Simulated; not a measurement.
Question: Ra27+, 61 electrons, occupied as [Kr] 4d10 4f14 5s1. All-electron calculation, scalar-relativistic Kohn-Sham, PBE, spin-polarised, spherical densities, finite nucleus; open shells are filled with parallel spins first (spin-orbit coupling, left out, can overturn this in heavy ions); Fermi nuclear charge, rms radius 5.7211 fm. Program: a radial shooting solver on a logarithmic mesh with Libxc functionals. Some entries of the table are withheld. Estimate them.

orbital,occ.,eigenvalue (hartree),r(max) (bohr)
1s up,1,-3853.826,0.008785
1s down,1,-3853.812,0.008785
2s up,1,-730.2692,0.05165
2s down,1,-730.2607,0.05165
2p up,3,-619.9421,0.04362
2p down,3,-619.9338,0.04363
3s up,1,-200.6958,0.1458
3s down,1,-200.6873,0.1458
3p up,3,-169.6575,0.1474
3p down,3,-169.6490,0.1474
3d up,5,-140.8794,0.1202
3d down,5,-140.8710,0.1202
4s up,1,-68.24664,0.3247
4s down,1,-68.22939,0.3247
4p up,3,-57.98520,0.3444
4p down,3,-57.96450,0.3444
4d up,5,-47.03380,0.3471
4d down,5,-47.00877,0.3471
4f up,7,(1),(2)
4f down,7,(3),(4)
5s up,1,-31.89545,0.6536
5s down,0,-31.79690,0.6534
5p up,0,-28.19659,0.7070
5p down,0,-28.09813,0.7071
6s up,0,-18.80035,1.139
6s down,0,-18.68982,1.138

Answer: 
(1) 4f up eigenvalue (hartree): -35.22855
(2) 4f up r(max) (bohr): 0.3024
(3) 4f down eigenvalue (hartree): -35.20177
(4) 4f down r(max) (bohr): 0.3023

Cost: the calculation behind this needed 0.24 s of wall time on one thread (processor not recorded).
